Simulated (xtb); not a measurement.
H2P, charge +1, singlet, geometry from GFN2-xTB (a state made from the parent by changing its charge); GFN2-xTB with GBSA(chcl3) (xtb).

The xtb input:
```
$ xtb mol.xyz --gfn 2 --chrg 1 --gbsa chcl3 --json

# file mol.xyz
3

P      0.00298876    -0.00086836     0.11361593
H     -0.02221062     1.04462925    -0.84419066
H     -0.02262082    -1.03160389    -0.86004835
```

Problem. Predict the main parts of the log of this xtb run.

Solution. 
```
   ID    Z sym.   atoms
    1   15 P      1
    2    1 H      2, 3

           -------------------------------------------------
          |                Calculation Setup                |
           -------------------------------------------------

           -------------------------------------------------
          |                 G F N 2 - x T B                 |
           -------------------------------------------------

      * Solvation model:               GBSA
        Solvent                        chcl3
        Parameter file                 internal GFN2-xTB/GBSA
        Dielectric constant                4.8100E+00
        Reference state                gsolv [1 M gas/solution]
        Free energy shift                  4.1068E-03 Eh       2.5771E+00 kcal/mol
        Temperature                        2.9815E+02 K
        Density                            1.4900E+00 kg/L
        Solvent mass                       1.1938E+02 g/mol
        Interaction kernel             Still
        Born radius scaling (c1)           1.3539E+00
        Born radii integrator          GBOBC
        Born offset                        1.4626E-02 a0       2.7639E-02 AA
        H-bond correction              false
        Ion screening                  false
        Surface tension                    1.0000E-05 Eh       1.5569E+01 dyn/cm
        Grid points                               230 per atom

          ...................................................
          :                      SETUP                      :
          :.................................................:
          :  # basis functions                  12          :
          :  # atomic orbitals                  11          :
          :  # shells                            5          :
          :  # electrons                         6          :
          :  max. iterations                   250          :
          :  Hamiltonian                  GFN2-xTB          :
          :  restarted?                      false          :
          :  GBSA solvation                   true          :
          :  PC potential                    false          :
          :  electronic temp.          300.0000000     K    :
          :  accuracy                    1.0000000          :
          :  -> integral cutoff          0.2500000E+02      :
          :  -> integral neglect         0.1000000E-07      :
          :  -> SCF convergence          0.1000000E-05 Eh   :
[...]
         :: total energy              -3.089879156820 Eh    ::
[...]
         6                         -0.1579258              -4.2974
         7                         -0.0709776              -1.9314
         8                         -0.0607593              -1.6533
         9                         -0.0560251              -1.5245
        10                          0.3802858              10.3481
        11                          0.8229884              22.3947
      -------------------------------------------------------------
                  HL-Gap            0.0670496 Eh            1.8245 eV
             Fermi-level           -0.4700394 Eh          -12.7904 eV

     #   Z          covCN         q      C6AA      α(0)
     1  15 P        1.951     0.554   154.356    23.471
     2   1 H        0.976     0.223     0.986     1.552
     3   1 H        0.976     0.223     0.986     1.552

 Mol. C6AA /au·bohr⁶  :        206.999872
 Mol. C8AA /au·bohr⁸  :       9859.243564
 Mol. α(0) /au        :         26.573965

Wiberg/Mayer (AO) data.
largest (>0.10) Wiberg bond orders for each atom

 ---------------------------------------------------------------------------
     #   Z sym  total        # sym  WBO       # sym  WBO       # sym  WBO
 ---------------------------------------------------------------------------
     1  15 P    1.894 --     2 H    0.947     3 H    0.947
     2   1 H    0.950 --     1 P    0.947
     3   1 H    0.950 --     1 P    0.947
 ---------------------------------------------------------------------------

Topologies differ in total number of bonds
Writing topology from bond orders to xtbtopo.mol

molecular dipole:
                 x           y           z       tot (Debye)
 q only:       -0.016       0.005      -0.600
   full:       -0.023       0.007      -0.858       2.182
molecular quadrupole (traceless):
                xx          xy          yy          xz          yz          zz
 q only:       -1.449       0.000       1.126       0.047       0.006       0.324
  q+dip:       -2.131       0.000       1.585       0.070       0.008       0.546
   full:        0.443       0.000       0.580      -0.039       0.012      -1.023

           -------------------------------------------------
          | TOTAL ENERGY               -3.089879156820 Eh   |
          | GRADIENT NORM               0.007710004909 Eh/α |
          | HOMO-LUMO GAP               1.824512641210 eV   |
           -------------------------------------------------

normal termination of xtb
```
